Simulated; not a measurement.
Basis sets compared for Ge(tBu)Cl3 (C4H9Cl3Ge). Total charge 0; singlet. Geometry PBE0-D4/def2-SVP. The program on 4 threads of Arm Neoverse V1 on a shared host; times are rough, and most runs start from earlier orbitals.

```xyz
17

C    -0.164    0.032    0.128
C    -1.092   -1.173   -0.007
C    -0.850    1.320   -0.323
C     0.386    0.158    1.547
Cl    2.766    1.363   -0.977
Cl    0.734   -0.462   -3.117
Cl    2.430   -2.064   -0.549
Ge    1.366   -0.268   -1.069
H    -1.965   -1.040    0.653
H    -1.463   -1.288   -1.037
H    -0.590   -2.109    0.283
H    -1.216    1.246   -1.358
H    -0.173    2.186   -0.259
H    -1.717    1.521    0.328
H     1.083    1.005    1.641
H     0.912   -0.755    1.864
H    -0.447    0.329    2.250
```

Binding counts from free atoms (C triplet, Cl doublet, Ge triplet, H doublet) in the same basis, without a counterpoise term.

```csv
level,functions,energy (Eh),HOMO (eV),LUMO (eV),binding per atom (eV),wall time
HF/STO-3G,74,-3570.5756,-9.89,5.92,3.71,0.6 s
PBE-D4/def2-SVP,187,-3613.7058,-7.11,-1.82,3.97,3.5 s
PBE0-D4/def2-SVP,187,-3613.9103,-8.37,-0.87,3.93,6 s
```

Question: Estimate the rows for HF/def2-TZVP, PBE-D4/def2-TZVP (with forces), PBE0-D4/def2-TZVP.

Answer: 
```tsv
level	functions	energy (Eh)	HOMO (eV)	LUMO (eV)	binding per atom (eV)	wall time
HF/def2-TZVP	337	-3610.8264	-11.21	2.90	2.89	13 s
PBE-D4/def2-TZVP (with forces)	337	-3614.6188	-7.23	-2.12	3.94	9 s
PBE0-D4/def2-TZVP	337	-3614.8131	-8.42	-1.14	3.90	19 s
```
